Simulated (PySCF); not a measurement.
# Dipole moment and polarisability of In(NCMe)Cl3

Compound: In(NCMe)Cl3, C2H3Cl3InN.
Geometry (PBE0-D3(BJ)/def2-SVP, Å), atoms numbered from 1 in this order:
```
atom  x, y, z in Å
In1    0.1910    0.0422   -2.5450
N2     0.0844    0.0138   -0.2303
C3    -0.0131   -0.0161    0.9166
C4    -0.1423   -0.0561    2.3550
H5    -1.2059   -0.1194    2.6262
H6     0.2893    0.8561    2.7909
H7     0.3857   -0.9359    2.7493
Cl8    2.5163    0.0649   -2.8235
Cl9   -0.9995    2.0212   -2.9133
Cl10  -0.9812   -1.9474   -2.9214
```

Level: wB97X-D/def2-SVPD (PySCF), static field, nuclei fixed, core orbitals frozen in the response. The polarisability tensor in these axes (au):

```
x   103.54   0.14  -1.56
y     0.14 102.16  -0.65
z    -1.56  -0.65 111.70
```

Q: Diagonalise the tensor; give its mean and Δα, where Δα² is half the sum of the squared differences of the eigenvalues.

A: Principal values 102.11, 103.25 and 112.04 au; mean 105.80 au = 15.68 Å³ = 17.44 × 10⁻⁴⁰ C²·m²/J; Δα = 9.41 au (9 % of the mean).

Q: What is the dipole moment, and where does it point?

A: (-0.46, -0.18, 9.44) D, 9.45 D in size, pointing from the negative to the positive side. Measured along this direction, the outermost atoms are Cl8, Cl9 and Cl10 at the negative end and H6, H7 and H5 at the positive end.

Q: What depolarisation ratio follows for Rayleigh scattering of linearly polarised light, taking the static tensor?

A: ρ = 3Δα²/(45ᾱ² + 4Δα²) = 265.6/(503713 + 354.1) = 0.000527.

Q: Give the principal axes and the span of the nuclei along them.

A: Largest value along (-0.18, -0.07, 0.98), where the nuclei span 6.04 Å; middle along (0.98, 0.02, 0.18), 3.49 Å; least along (-0.03, 1.00, 0.06), 3.96 Å. The strongest response lies along the longest span, while the other two are in reverse order.

Q: Find the Langevin capture rate constant for H3+ (3.023 u) meeting this molecule (260.837 u), k = 2.342 × 10⁻⁹ cm³/s × √(α in Å³ / reduced mass in u).

A: The reduced mass is 2.99 u, so k = 5.36 × 10⁻⁹ cm³/s. The formula leaves out the permanent dipole, which adds to the capture rate.

Q: Molar refractivity from α?

A: Lorentz–Lorenz: R = (4π/3)N_A α = 2.5225 cm³/(mol·Å³) × 15.68 Å³ = 39.5 cm³/mol, in the limit of long wavelengths.

Q: Sum over states: ᾱ = Σ f/ω², ω in Eh. What share falls to these 10 lowest TDDFT singlets (eV, f)? 5.73, 0.0001; 5.89, 0.0031; 5.89, 0.0030; 5.96, 0.0817; 5.99, 0.0834; 6.19, 0.0710; 7.44, 0.1003; 7.46, 0.0979; 7.59, 0.0002; 7.63, 0.0117.

A: They add up to 7.72 au, 7.3 % of the 105.80 au; the largest single term is 1.72 au, from the state at 5.99 eV. Terms in order: 0.00, 0.07, 0.06, 1.70, 1.72, 1.37, 1.34, 1.30, 0.00, 0.15 au. Higher excitations give the rest. The strengths listed sum to 0.452.

Isolated species at its PBE0-D3(BJ)/def2-SVP geometry, gas phase. Atoms past krypton carry effective core potentials; spin–orbit coupling is left out.

wB97X-D is run here without its empirical dispersion term; that term would change no orbital, density or response property at a fixed geometry.

The TDDFT wB97X-D/def2-SVPD run behind this (10 atoms in its input) took 5.3 min of wall time on one thread of Arm Neoverse V1, with a peak memory of 1.1 GiB. The host was shared with other jobs.
